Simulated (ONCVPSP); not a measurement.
# PBEsol ONCV dataset for Ho (Z = 67), scalar-relativistic all-electron reference.

Input for ONCVPSP 4.0.1:

```
# ATOM AND REFERENCE CONFIGURATION
# atsym  z   nc   nv     iexc    psfile
  Ho 67.00   11    2  -116133      upf
#
#   n    l    f
    1    0    2.00
    2    0    2.00
    2    1    6.00
    3    0    2.00
    3    1    6.00
    3    2   10.00
    4    0    2.00
    4    1    6.00
    4    2   10.00
    5    0    2.00
    5    1    6.00
    4    3   11.00
    6    0    2.00
#
# PSEUDOPOTENTIAL AND OPTIMIZATION
# lmax
    3
#
#   l,   rc,      ep,       ncon, nbas, qcut
    0    3.70    0.00    5    8    1.60
    1    3.60    0.42    4    7    2.10
    2    3.35    0.45    3    7    2.50
    3    1.30    0.00    4    8   14.40
#
# LOCAL POTENTIAL
# lloc, lpopt,  rc(5),   dvloc0
    4    5    0.90    4.00
#
# VANDERBILT-KLEINMAN-BYLANDER PROJECTORs
# l, nproj, debl
    0    2    1.60
    1    2    1.30
    2    1    1.20
    3    2    3.50
#
# MODEL CORE CHARGE
# icmod, fcfact, rcfact
    2    0.65    0.95
#
# LOG DERIVATIVE ANALYSIS
# epsh1, epsh2, depsh
   -2.00    5.00    0.02
#
# OUTPUT GRID
# rlmax, drl
    6.00    0.01
#
# TEST CONFIGURATIONS
# ncnf
    4
# nvcnf
#   n    l    f
    2
    4    3   11.00
    6    0    1.00
#
    2
    4    3   11.00
    6    0    0.00
#
    2
    4    3   10.00
    6    0    0.00
#
    2
    4    3    9.00
    6    0    0.00
#
```

Command:

```bash
oncvpsp.x < Ho.dat > Ho.out
```

Resulting log (shortened: citation, most of the input echo, consistency checks and plot data are left out):

```
ONCVPSP  (Optimized Norm-Conservinng Vanderbilt PSeudopotential)
scalar-relativistic version 4.0.1

#   n    l    f        energy (Ha)
    1    0    2.00    -2.0388040E+03
    2    0    2.00    -3.4103214E+02
    2    1    6.00    -3.0214352E+02
    3    0    2.00    -7.6159118E+01
    3    1    6.00    -6.4277869E+01
    3    2   10.00    -4.9202266E+01
    4    0    2.00    -1.5032880E+01
    4    1    6.00    -1.1122972E+01
    4    2   10.00    -5.8443134E+00
    5    0    2.00    -1.8528717E+00
    5    1    6.00    -9.5171319E-01
    4    3   11.00    -1.1716342E-01
    6    0    2.00    -1.3988634E-01

Reference configufation results
  iterations    42
  all-electron total energy (Ha)   -1.26122482D+04

Begin loop to  construct optimized pseudo wave functions
and semi-local pseudopoentials for all angular momenta

   Wellstate for l =  0  n =  9
     eigenvalue =   1.4601
     asymptotic potential =   1.9601
     half-point radius =  7.2377

Calculating optimized projector #   1

 for l=   0

    Fraction of norm inside rc  0.459885
    Optimizing pswf for qcut=   1.60 a_B^-1,  ecut=   1.28 Ha
    Residual kinetic energy error=  4.39D-03 Ha

    Energy error per electron        Cutoff
         Ha          eV             Ha
         0.01000     0.27211        0.87
         0.00100     0.02721        3.61
         0.00010     0.00272        9.79
         0.00001     0.00027       11.79

Calculating optimized projector #   2

 for l=   0

    Fraction of norm inside rc  0.196269
    Optimizing pswf for qcut=   1.60 a_B^-1,  ecut=   1.28 Ha
    Residual kinetic energy error=  2.38D-01 Ha

    Energy error per electron        Cutoff
         Ha          eV             Ha
         0.01000     0.27211        4.89
         0.00100     0.02721       11.85
         0.00010     0.00272       14.58
         0.00001     0.00027       16.30

WARNING wellstate: moderately localized bound state found for n= 6 l=  1
WARNING scattering state with energy  0.05000000
WARNING will be used for the first projector

   Wellstate for l =  1  n =  6
     eigenvalue =   0.0500
     asymptotic potential =   0.5500
     half-point radius =  5.7949

   Wellstate for l =  1  n =  8
     eigenvalue =   1.3500
     asymptotic potential =   1.8500
     half-point radius =  6.1602

Calculating optimized projector #   1

 for l=   1

    Fraction of norm inside rc  0.370915
    Optimizing pswf for qcut=   2.10 a_B^-1,  ecut=   2.21 Ha
    Residual kinetic energy error=  3.60D-05 Ha

    Energy error per electron        Cutoff
         Ha          eV             Ha
         0.01000     0.27211        0.83
         0.00100     0.02721        1.47
         0.00010     0.00272        1.96
         0.00001     0.00027        9.94

Calculating optimized projector #   2

 for l=   1

    Fraction of norm inside rc  0.219144
    Optimizing pswf for qcut=   2.10 a_B^-1,  ecut=   2.21 Ha
    Residual kinetic energy error=  6.02D-02 Ha

    Energy error per electron        Cutoff
         Ha          eV             Ha
         0.01000     0.27211        3.13
         0.00100     0.02721        8.20
         0.00010     0.00272       15.28
         0.00001     0.00027       18.91

WARNING wellstate: localized bound state found for n= 5 l= 2
WARNING this state with energy -0.03893147
WARNING will be used for the first projector

Calculating optimized projector #   1

 for l=   2

    Fraction of norm inside rc  0.555801
    Optimizing pswf for qcut=   2.49 a_B^-1,  ecut=   3.11 Ha
    Residual kinetic energy error=  9.86D-03 Ha

    Energy error per electron        Cutoff
         Ha          eV             Ha
         0.01000     0.27211        3.10
         0.00100     0.02721       14.29
         0.00010     0.00272       23.70
         0.00001     0.00027       52.16

   Wellstate for l =  3  n =  6
     eigenvalue =   3.3828
     asymptotic potential =   3.8828
     half-point radius =  2.8423

Calculating optimized projector #   1

 for l=   3

    Fraction of norm inside rc  0.851924
    Optimizing pswf for qcut=  14.41 a_B^-1,  ecut= 103.85 Ha
    Residual kinetic energy error=  4.26D-05 Ha

    Energy error per electron        Cutoff
         Ha          eV             Ha
         0.01000     0.27211       73.22
         0.00100     0.02721       83.72
         0.00010     0.00272       94.03

Calculating optimized projector #   2

 for l=   3

    Fraction of norm inside rc  0.099365
    Optimizing pswf for qcut=  14.41 a_B^-1,  ecut= 103.85 Ha
    Residual kinetic energy error=  6.74D-06 Ha

    Energy error per electron        Cutoff
         Ha          eV             Ha
         0.01000     0.27211       73.14
         0.00100     0.02721       85.67
         0.00010     0.00272       94.40
         0.00001     0.00027      102.97

Construct Vanderbilt / Kleinmman-Bylander projectors

B matrix Hermiticity error, ll=   0
   1   2    4.2023E-05

  Orthonormal projector coefficients  1.0267E+01  7.8592E-01

B matrix Hermiticity error, ll=   1
   1   2   -5.1153E-05

  Orthonormal projector coefficients  4.3244E+00  3.4572E-01

B matrix Hermiticity error, ll=   3
   1   2   -7.0247E-04

  Orthonormal projector coefficients -1.5738E+01 -5.5233E+00

Model core correction analysis
  based on d2Exc/dn_idn_j

d2excae - all-electron derivatives

   -1.911925D-02   -1.279175D-03
   -1.278911D-03   -2.800343D-02

d2excps - pseudofunction derivatives with no core correction

   -4.376633D-02   -1.581128D-03
   -1.580894D-03   -2.959500D-02

rms 2nd derivative error    1.235105E-02

amplitude prefactor, scale prefactor
   23.4289    1.0526

d2excps - pseudofunction derivatives with core correction

   -4.062758D-02   -1.086490D-03
   -1.086123D-03   -2.869181D-02

rms 2nd derivative error    1.076053E-02

Pseudoatom total energy  -67.328767

Diagnostic tests using Vanderbilt-Kleinman-Bylander pseudopotentials
  1 or more projectors used as specified by nproj input data

   l    rcore       rmatch      e in        delta e   norm test  slope test

   0   3.7176365   3.8305120  -0.1398863  -0.0000002   0.9999741   0.9999771
   0   3.7176365   3.8305120   1.4601137   0.0000107   1.0000682   1.0000682

   1   3.6080871   3.7176365   0.0500000   0.0000005   1.0000263   1.0000263
   1   3.6080871   3.7176365   1.3500000   0.0000059   1.0002558   1.0002558

   2   3.3581589   3.4601199  -0.0389315  -0.0000825   0.9998322   0.9978266

   3   1.3050294   1.3446529  -0.1171634   0.0000009   1.0002958   1.0002843
   3   1.3050294   1.3446529   3.3828366   0.0001764   1.0003338   1.0003338

 Testing for bound ghosts
   n   l    E NL Schr. Eq   E Basis Diag.   E Cutoff

       0                      -10.974626     18.89  WARNING - GHOST(-)
   1   0       -0.139887       -0.139504     18.89

       1                       -6.046184     16.92  WARNING - GHOST(-)
       1                       -0.035194     16.92  WARNING - GHOST(-)

       2                      -43.266878     16.27  WARNING - GHOST(-)
   3   2       -0.039014       -0.036573     16.27

   4   3       -0.117162       -0.114656    228.44

 Testing for highly-localized positive-energy ghosts
       l    <radius>/rc     E Basis Diag.   E Cutoff

       0        0.279350        0.005546     18.89  WARNING - GHOST(+)

       1        0.378321        1.538804     16.92  WARNING - GHOST(+)

Test configuration 0

   n   l     f        eae           eps        diff
   1   0  2.0000-2038.80403503
   2   0  2.0000 -341.03214247
   2   1  6.0000 -302.14351734
   3   0  2.0000  -76.15911824
   3   1  6.0000  -64.27786942
   3   2 10.0000  -49.20226598
   4   0  2.0000  -15.03288022
   4   1  6.0000  -11.12297177
   4   2 10.0000   -5.84431342
   5   0  2.0000   -1.85287174
   5   1  6.0000   -0.95171319
   4   3 11.0000   -0.11716342   -0.11716247    9.43D-07
   6   0  2.0000   -0.13988634   -0.13988656   -2.20D-07

    Total energies and differences
      AE_ref= -1.26122482D+04  AE_tst= -1.26122482D+04  dif=  0.00D+00
      PS_ref= -6.73287674D+01  PS_tst= -6.73287674D+01  dif=  3.55D-13
      PSP excitation error= -3.55D-13

Test configuration 1

   n   l     f        eae           eps        diff
   1   0  2.0000-2039.04438401
   2   0  2.0000 -341.27146342
   2   1  6.0000 -302.38297430
   3   0  2.0000  -76.39710232
   3   1  6.0000  -64.51588035
   3   2 10.0000  -49.44040115
   4   0  2.0000  -15.27140139
   4   1  6.0000  -11.36169726
   4   2 10.0000   -6.08333050
   5   0  2.0000   -2.09512120
   5   1  6.0000   -1.19339081
   4   3 11.0000   -0.35670689   -0.35631454    3.92D-04
   6   0  1.0000   -0.32856228   -0.32820069    3.62D-04

    Total energies and differences
      AE_ref= -1.26122482D+04  AE_tst= -1.26120151D+04  dif=  2.33D-01
      PS_ref= -6.73287674D+01  PS_tst= -6.70964710D+01  dif=  2.32D-01
      PSP excitation error=  7.97D-04

Test configuration 2

psatom: WARNING lschvkbb convergence error n,l,iter=   1   0  30
ea(ii),et,emin,emax -3.371705E-01 -3.451447E-01 -3.451447E-01 -3.451447E-01
run_config: WARNING for fully non-local PS atom, stg. 1
 WARNING no output for configuration 3

Test configuration 3

psatom: WARNING lschvkbb convergence error n,l,iter=   4   3   3
ea(ii),et,emin,emax -1.171625E-01 -1.288787E-01 -1.288787E-01 -1.288787E-01
run_config: WARNING for fully non-local PS atom, stg. 1
 WARNING no output for configuration 4

Test configuration 4

psatom: WARNING lschvkbb convergence error n,l,iter=   4   3   3
ea(ii),et,emin,emax -1.171625E-01 -1.288787E-01 -1.288787E-01 -1.288787E-01
run_config: WARNING for fully non-local PS atom, stg. 1
 WARNING no output for configuration 5
```

Note: ghosts flagged at negative energy: s at -298.6 eV, p at -164.5 eV, d at -1177.4 eV (a further GHOST(-) flag falls on a real empty level of the atom); GHOST(+) flagged for s at 0.15 eV, p at 41.9 eV. A true bound ghost makes a file unfit for plane-wave use.

The run took about 7.9 s on one core of a shared server CPU.
